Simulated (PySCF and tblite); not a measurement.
The numbers below are computed, except where a source is named.
System: C5H7FSi, numbered as in [F:1][SiH2:2][CH:3]1[CH:4]=[CH:5][CH:6]=[CH:7]1.

Motion: shift of Si2 from C3 to C7. GFN2-xTB gives an electronic barrier of 9.9 kcal/mol.

PBE/pcSseg-1 + D3(BJ), IEF-PCM chloroform on B3LYP-D3(BJ)/def2-SVP geometries gives 8.7 kcal/mol and k(298 K) = 2×10⁶ s⁻¹.

(1) What does PBE0/IGLO-II + D3(BJ) give on B3LYP-D3(BJ)/def2-SVP geometries?

(2) At the first level the ¹³C lines of C3 / C4 / C5 span 4258 Hz and merge at 218 K (200 MHz). What does the second level predict?

Programs: tblite and PySCF.

Answers

(1) A barrier of 10.3 kcal/mol, 1.6 above the first DFT barrier (from unrounded values) and, with GFN2-xTB thermal terms, ΔG‡(298 K) = 10.8 kcal/mol and k = 1.4×10⁵ s⁻¹ (2 equivalent paths).

(2) A span of 4453 Hz and merging at 258 K.

Run time: the calculation behind this (14 atoms in its input) took 4.4 min of wall time on one thread of Arm Neoverse V1, with a peak memory of 0.86 GiB. The host was shared with other jobs.
